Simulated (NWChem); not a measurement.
```
             SMILES            formula       geometry optimised at
-  ----------------  -----------------  --------------------------
A          CO[Si]OC  C2H6O2Si, singlet  B3LYP/6-31G* (spherical d)
B   O[Si@]1(F)C=CO1          C2H3FO2Si               PBE0/def2-SVP
C  OC[C@H](F)[SiH3]           C2H7FOSi               PBE0/def2-SVP
D     F[SiH2][SiH3]             Si2H5F         PBE-D3(BJ)/def2-SVP
```

**Question.** Rank by solvation free energy in water, lowest first, as NWChem gives it at M05-2X/6-31G* with SMD on gas-phase geometries. Flexible species stand in one conformer each, which need not be the lowest.

**Answer.** B (-6.9 kcal/mol), C (-4.0 kcal/mol), A (-1.8 kcal/mol), D (1.8 kcal/mol)
